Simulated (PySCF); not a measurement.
Isomers of C4H4F4O2.

All values: B3LYP/def2-SVPD (PySCF) at GFN2-xTB geometries, gas phase, one conformer each. Core orbitals are frozen in the response; Δα² is half the sum of the squared differences of the principal polarisabilities.

Question: Rank by HOMO–LUMO gap, highest first.
A. `[F:1][CH:2]([F:3])[C@@H:4]1[O:5][C@@H:6]([F:7])[O:8][C@H:9]1[F:10]` with F1–C2–C4–O5 71°, C2–C4–O5–C6 -137°, C4–O5–C6–F7 -89°, O5–C6–O8–C9 -33°, C6–O8–C9–F10 -96°
B. `[CH2:1]=[CH:2][O:3][C@H:4]([F:5])[O:6][C:7]([F:8])([F:9])[F:10]` with C1–C2–O3–C4 -168°, C2–O3–C4–F5 -162°, O3–C4–O6–C7 -161°
C. `[CH3:1][O:2]/[C:3](=[CH:4]/[F:5])[O:6][C:7]([F:8])([F:9])[F:10]` with C1–O2–C3–C4 1°, O2–C3–O6–C7 -17°
D. `[F:1][C@@H:2]1[O:3][CH2:4][C@H:5]([C:6]([F:7])([F:8])[F:9])[O:10]1` with F1–C2–O3–C4 -83°, C2–O3–C4–C5 -28°, O3–C4–C5–C6 132°, C4–C5–O10–C2 9°
E. `[F:1][C:2]([F:3])([F:4])[C@@:5]1([F:6])[CH2:7][O:8][CH2:9][O:10]1` with C2–C5–C7–O8 117°, C5–C7–O8–C9 25°, C7–O8–C9–O10 -37°, O8–C9–O10–C5 34°
F. `[F:1][C@@H:2]1[CH2:3][C@H:4]([F:5])[O:6][C:7]([F:8])([F:9])[O:10]1` with F1–C2–C3–C4 -73°, C2–C3–C4–F5 113°, C3–C4–O6–C7 -47°, C4–O6–C7–F8 -67°

Answer: A (9.51 eV), F (9.16 eV), D (8.85 eV), E (8.69 eV), B (7.11 eV), C (6.96 eV).

Question: Rank by HOMO energy, highest first.
A. `[F:1][CH:2]([F:3])[C@@H:4]1[O:5][C@@H:6]([F:7])[O:8][C@H:9]1[F:10]` with F1–C2–C4–O5 71°, C2–C4–O5–C6 -137°, C4–O5–C6–F7 -89°, O5–C6–O8–C9 -33°, C6–O8–C9–F10 -96°
B. `[F:1][C:2]([F:3])([F:4])[C@@:5]1([F:6])[CH2:7][O:8][CH2:9][O:10]1` with C2–C5–C7–O8 117°, C5–C7–O8–C9 25°, C7–O8–C9–O10 -37°, O8–C9–O10–C5 34°
C. `[CH2:1]=[CH:2][O:3][C@H:4]([F:5])[O:6][C:7]([F:8])([F:9])[F:10]` with C1–C2–O3–C4 -168°, C2–O3–C4–F5 -162°, O3–C4–O6–C7 -161°
D. `[F:1][CH:2]([F:3])[C@@H:4]1[O:5][C@@H:6]([F:7])[O:8][C@@H:9]1[F:10]` with F1–C2–C4–O5 -72°, C2–C4–O5–C6 -154°, C4–O5–C6–F7 -85°, O5–C6–O8–C9 -17°, C6–O8–C9–F10 113°
E. `[F:1][CH:2]([F:3])[C@@H:4]1[O:5][C@H:6]([F:7])[O:8][C@@H:9]1[F:10]` with F1–C2–C4–O5 -63°, C2–C4–O5–C6 -104°, C4–O5–C6–F7 86°, O5–C6–O8–C9 35°, C6–O8–C9–F10 96°
F. `[CH3:1][O:2]/[C:3](=[CH:4]/[F:5])[O:6][C:7]([F:8])([F:9])[F:10]` with C1–O2–C3–C4 1°, O2–C3–O6–C7 -17°

Answer: F (-6.91 eV), C (-7.62 eV), B (-8.47 eV), E (-9.10 eV), A (-9.23 eV), D (-9.40 eV).

All values together:

```csv
SMILES,μ (D),HOMO (eV),LUMO (eV),α (Å³),Δα (Å³)
FC(F)(F)[C@@]1(F)COCO1,2.38,-8.47,0.22,8.48,1.44
F[C@@H]1C[C@H](F)OC(F)(F)O1,4.12,-9.22,-0.06,8.40,1.17
FC(F)[C@@H]1O[C@@H](F)O[C@@H]1F,0.71,-9.40,0.25,8.48,1.79
F[C@@H]1OC[C@@H](C(F)(F)F)O1,1.44,-8.77,0.14,8.41,1.63
F[C@@H]1C[C@@H](F)OC(F)(F)O1,3.54,-9.16,0.05,8.40,1.26
FC(F)[C@@H]1O[C@@H](F)O[C@H]1F,1.91,-9.23,0.28,8.43,1.60
CO/C(=C\F)OC(F)(F)F,2.28,-6.83,0.02,9.22,3.40
CO/C(=C/F)OC(F)(F)F,4.18,-6.91,0.05,9.28,3.34
FC(F)[C@@H]1O[C@H](F)O[C@@H]1F,2.51,-9.10,0.06,8.38,1.40
F[C@@H]1OC[C@H](C(F)(F)F)O1,2.74,-8.78,0.07,8.39,1.49
C=CO[C@H](F)OC(F)(F)F,2.72,-7.62,-0.51,9.43,4.31
```

Conformers: `[F:1][C:2]([F:3])([F:4])[C@@:5]1([F:6])[CH2:7][O:8][CH2:9][O:10]1` with C2–C5–C7–O8 117°, C5–C7–O8–C9 25°, C7–O8–C9–O10 -37°, O8–C9–O10–C5 34°; `[F:1][C@@H:2]1[CH2:3][C@H:4]([F:5])[O:6][C:7]([F:8])([F:9])[O:10]1` with F1–C2–C3–C4 -73°, C2–C3–C4–F5 113°, C3–C4–O6–C7 -47°, C4–O6–C7–F8 -67°; `[F:1][CH:2]([F:3])[C@@H:4]1[O:5][C@@H:6]([F:7])[O:8][C@@H:9]1[F:10]` with F1–C2–C4–O5 -72°, C2–C4–O5–C6 -154°, C4–O5–C6–F7 -85°, O5–C6–O8–C9 -17°, C6–O8–C9–F10 113°; `[F:1][C@@H:2]1[O:3][CH2:4][C@@H:5]([C:6]([F:7])([F:8])[F:9])[O:10]1` with F1–C2–O3–C4 -82°, C2–O3–C4–C5 -28°, O3–C4–C5–C6 -106°, C4–C5–O10–C2 9°; `[F:1][C@@H:2]1[CH2:3][C@@H:4]([F:5])[O:6][C:7]([F:8])([F:9])[O:10]1` with F1–C2–C3–C4 -72°, C2–C3–C4–F5 -170°, C3–C4–O6–C7 57°, C4–O6–C7–F8 -173°; `[F:1][CH:2]([F:3])[C@@H:4]1[O:5][C@@H:6]([F:7])[O:8][C@H:9]1[F:10]` with F1–C2–C4–O5 71°, C2–C4–O5–C6 -137°, C4–O5–C6–F7 -89°, O5–C6–O8–C9 -33°, C6–O8–C9–F10 -96°; `[CH3:1][O:2]/[C:3](=[CH:4]\[F:5])[O:6][C:7]([F:8])([F:9])[F:10]` with C1–O2–C3–C4 0°, O2–C3–O6–C7 0°; `[CH3:1][O:2]/[C:3](=[CH:4]/[F:5])[O:6][C:7]([F:8])([F:9])[F:10]` with C1–O2–C3–C4 1°, O2–C3–O6–C7 -17°; `[F:1][CH:2]([F:3])[C@@H:4]1[O:5][C@H:6]([F:7])[O:8][C@@H:9]1[F:10]` with F1–C2–C4–O5 -63°, C2–C4–O5–C6 -104°, C4–O5–C6–F7 86°, O5–C6–O8–C9 35°, C6–O8–C9–F10 96°; `[F:1][C@@H:2]1[O:3][CH2:4][C@H:5]([C:6]([F:7])([F:8])[F:9])[O:10]1` with F1–C2–O3–C4 -83°, C2–O3–C4–C5 -28°, O3–C4–C5–C6 132°, C4–C5–O10–C2 9°; `[CH2:1]=[CH:2][O:3][C@H:4]([F:5])[O:6][C:7]([F:8])([F:9])[F:10]` with C1–C2–O3–C4 -168°, C2–O3–C4–F5 -162°, O3–C4–O6–C7 -161°.

Time and hardware: 11 timed runs behind this (TDDFT B3LYP/def2-SVPD; inputs of 14 atoms) took 1.7 to 2.2 min of wall time each (median 1.9 min), on one thread of Arm Neoverse N1. The hosts were shared with other jobs, which can slow a run.
